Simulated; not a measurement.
Geometry (Å), basis def2-QZVPP:
```xyz
2

Na     0.00000     0.00000    -0.86720
F      0.00000     0.00000     1.05991
```

Output of a run of the program:

```
WARN dft: RAYON_NUM_THREADS=1 ignored (pool sized by the plan → 1); use --threads N
Functional definition: PBE0
integrals: 0.02 GiB planned
530 factors; their error is unknown
mean field: 0.27 GiB planned
mean field evaluation 1: about -7126.1806 eV, gradient 5.1e1 eV
mean field evaluation 2: about -7009.2629 eV, gradient 2.2e2 eV
mean field evaluation 4: about -7130.2555 eV, gradient 3.6e0 eV
mean field evaluation 8: about -7130.3046 eV, gradient 1.0e-1 eV
mean field -7130.30458887 eV, -262.0338605469 hartree, gradient 3.0e-5 eV, S^2 0.000000; 0 other end points of the search recorded, 0 dependent functions left out
reference -7130.30463208 eV, -262.0338621350 hartree; 10, 10 occupied and 105, 105 virtual orbitals, 530 factors
Total energy: -7130.30463208 eV, -262.0338621350 hartree
```

### Question
Write an input that produces this run.

### Answer
One answer among several that fit: 
```yaml
crystal:
  periodic: [false, false, false]
  atoms:
    - {symbol: Na, position_ang: [-0.00000000, -0.00000000, -0.86720303]}
    - {symbol: F, position_ang: [0.00000000, 0.00000000, 1.05991481]}
basis:
  gaussian:
    orbitals: def2-QZVPP.json
hamiltonian:
  xc: {name: PBE0}
``` A basis named .json is the Basis Set Exchange file of that set.

Keys are those of the program.
